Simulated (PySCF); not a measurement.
Highest occupied level (eV) of eight silicon and germanium compounds: PBE beside HF, computed with PySCF for isolated molecules in the bases named; differences from unrounded values. The eight are the first of their class met in an unordered collection, after screening for sound electronic states; none was chosen by its value. Each molecule has one DFT geometry for both levels.

```json
[
 {"molecule": "Si(Cl)3(SiH3) (Cl3H3Si2), SMILES [SiH3][Si](Cl)(Cl)Cl", "basis": "def2-TZVP", "HF": "-11.42", "PBE": "-7.42", "difference": "4.00"},
 {"molecule": "CHF2NO2Si, SMILES O=C=N[Si](O)(F)F", "basis": "def2-TZVP", "HF": "-13.11", "PBE": "-8.03", "difference": "5.07"},
 {"molecule": "H₈N₂Si₂, SMILES N[SiH](N)[SiH3]", "basis": "def2-TZVP", "HF": "-9.85", "PBE": "-5.62", "difference": "4.23"},
 {"molecule": "FGeH6NSi, SMILES F[SiH2][NH][GeH3]", "basis": "def2-TZVP", "HF": "-11.21", "PBE": "-6.48", "difference": "4.73"},
 {"molecule": "Ge2H6S, SMILES [GeH3][S][GeH3]", "basis": "def2-TZVP", "HF": "-9.96", "PBE": "-5.99", "difference": "3.97"},
 {"molecule": "CH₄ClNOSi₂, SMILES Cl[Si@@]1(O)[SiH2]C=N1", "basis": "def2-TZVP", "HF": "-10.38", "PBE": "-5.75", "difference": "4.63"},
 {"molecule": "H8N2OSi2, SMILES N[Si@@H](O)N[SiH3]", "basis": "def2-TZVP", "HF": "-10.77", "PBE": "-6.09", "difference": "4.68"},
 {"molecule": "C2H5ClGeO, SMILES [Cl][GeH]1[CH2]O[CH2]1", "basis": "def2-TZVP", "HF": "-10.99", "PBE": "-6.07", "difference": "4.92"}
]
```

PBE lies below HF in 0 and above it in 8 of the eight; the mean signed difference is 4.53 and the largest 5.07 eV.
